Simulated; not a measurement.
C8H15IN2⁻, that is 1-butyl-3-methylimidazolium iodide with one electron more. Total charge -1; doublet. Geometry PBE-D4/def2-SVP, that of the neutral singlet; atoms count from 1.

Cartesian coordinates in Å:
```
C -2.7762 0.0956 -2.4193
C -2.0584 -0.4414 -1.1808
C -1.8745 0.6158 -0.0877
C -1.1725 0.1212 1.1738
N 0.1794 -0.3818 0.9282
C 0.8149 -1.3716 1.6663
C 2.1483 -1.3292 1.3515
N 2.3211 -0.3136 0.4201
C 3.5845 0.2634 -0.0002
C 1.1318 0.3352 0.2673
H -3.7882 0.4756 -2.1675
H -2.8968 -0.6873 -3.1946
H -2.2151 0.9367 -2.8772
H -2.6226 -1.3042 -0.7611
H -1.0656 -0.8502 -1.4716
H -1.3315 1.5031 -0.4825
H -2.8644 1.0094 0.2284
H -1.0620 0.9598 1.9013
H -1.7404 -0.7043 1.6481
H 0.2633 -2.0297 2.3432
H 2.9831 -1.9449 1.6979
H 3.5699 0.4733 -1.0872
H 4.4025 -0.4458 0.2192
H 3.7304 1.2189 0.5549
H 0.9278 1.0561 -0.5267
I 1.4113 2.7400 1.8562
```

In the def2 sets I takes a core potential; there is no spin–orbit coupling. The highest occupied level of the charge -1 doublet lies above zero (up to 2.12 eV). By energy differences it is unbound by 0.63 eV (vertical, against the charge 0 singlet, at PBE0-D4/def2-TZVP) and held by the finite basis.

Problem. Estimate the Mulliken populations from the PBE0/def2-TZVP orbitals of the program.

Solution. 
```csv
atom,charge (e),spin (α − β)
C1,-0.33,-0.02
C2,-0.18,-0.01
C3,-0.22,0.01
C4,-0.10,-0.01
N5,0.02,0.11
C6,-0.16,0.01
C7,-0.14,-0.02
N8,0.02,0.09
C9,-0.28,-0.02
C10,-0.14,0.56
H11,0.09,0.01
H12,0.10,0.00
H13,0.10,0.02
H14,0.06,0.01
H15,0.10,0.03
H16,0.13,0.00
H17,0.08,0.00
H18,0.13,0.03
H19,0.07,0.00
H20,0.10,0.00
H21,0.09,0.01
H22,0.07,0.05
H23,0.09,0.00
H24,0.15,0.01
H25,0.05,0.07
I26,-0.90,0.06
```
Mulliken values depend strongly on the basis.

Problem. Where does the spin sit?

Solution. Summed by element: C 0.50, N 0.20, H 0.23, I 0.06, of 1 unpaired in all. Largest on single atoms: C10 0.56, N5 0.11, N8 0.09.

Problem. And the Mayer bond orders between heavy atoms (over 0.3)?

Solution. C1–C2 1.00 (1.53 Å); C2–C3 1.00 (1.53 Å); C3–C4 1.02 (1.53 Å); C4–N5 0.95 (1.46 Å); N5–C6 1.10 (1.39 Å); N5–C10 1.09 (1.36 Å); C6–C7 1.75 (1.37 Å); C7–N8 1.11 (1.39 Å); N8–C9 0.98 (1.45 Å); N8–C10 1.10 (1.36 Å).
